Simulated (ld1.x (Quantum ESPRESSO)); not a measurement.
**Configuration tests for protactinium (Pa) (TM)**

- Element: Pa
- Generator: ld1.x (Quantum ESPRESSO) 7.5
- Type: norm-conserving Troullier–Martins (Kleinman–Bylander form)
- Functional: PBE
- Relativity: scalar-relativistic
- Frozen core: [Xe] 4f14 5d10
- Valence charge: 13
- Reference configuration: 5f2 6s2 6p6 6d1 7s2 7p0
- Partial waves: 6p (bound): rc 2.10 bohr; 6d (bound): rc 2.45 bohr; 5f (bound): rc 2.05 bohr; 6s (bound): rc 2.15 bohr
- Local potential: the s channel
- Core correction: none

Occupied shells without a wave of their own: 7s. They enter only through the test configuration that unscreens the potential.

Energies are relative to the spin-unpolarised reference configuration 5f2 6s2 6p6 6d1 7s2 7p0; without spin polarisation the order of configurations can differ from experiment. The frozen-core shift is the all-electron ΔE with the core orbitals held at their reference shape minus the fully relaxed ΔE.

| valence configuration | charge | ΔE all-electron (eV) | error AE − PS (meV) | frozen-core shift (meV) |
| --- | --- | --- | --- | --- |
| 5f2 6s2 6p6 6d1 7s1 7p0 | +1 | 6.588 | +260 | +3.6 |
| 5f2 6s2 6p6 6d0 7s0 7p0 | +3 | 36.300 | +508 | +13 |
| 5f3 6s2 6p6 6d1 7s0 7p0 | +1 | 8.675 | +1172 | +76 |
| 5f2 6s2 6p6 6d0 7s2 7p1 | 0 | 1.599 | +252 | -0.9 |
| 5f3 6s2 6p6 6d0 7s1 7p0 | +1 | 6.938 | +1942 | +83 |

**Question.** What are ΔE and the potential's error for 5f2 6s2 6p6 6d1 7s0 7p0?

**Answer.** ΔE = 18.413 eV all-electron; the error (AE − PS) is -2.5 meV.

**Question.** What are ΔE and the potential's error for 5f2 6s2 6p6 6d1 7s0 7p2?

**Answer.** ΔE = 6.353 eV all-electron; the error (AE − PS) is -1529 meV.

These tests converged, but a pseudo level misses the all-electron one widely, so the file describes the atom poorly there or has found another state: 5f2 6s2 6p6 6d1 7s0 7p2: 5f by 1.2 eV; 5f2 6s2 6p6 6d0 7s2 7p1: 7p by 1.0 eV. The 7s level has no wave, so the channel is fitted at the deeper level alone: the likely source of the large errors. A variational frozen-core shift is positive and of second order in the change. This column holds negative values, so the frozen-core run of ld1.x carries numerical noise or an error of first order here, and the column gives no more than the rough size of the effect.

A Bessel basis up to 400 Ry misses an occupied level by 0.10 Ry, so cutoffs and ghosts were not judged. The potential misses its own reference levels by up to 1.3 eV, so it is not fit for use.

Timing: the calculation behind this needed 4.1 s (wall time) on one thread (processor not recorded).
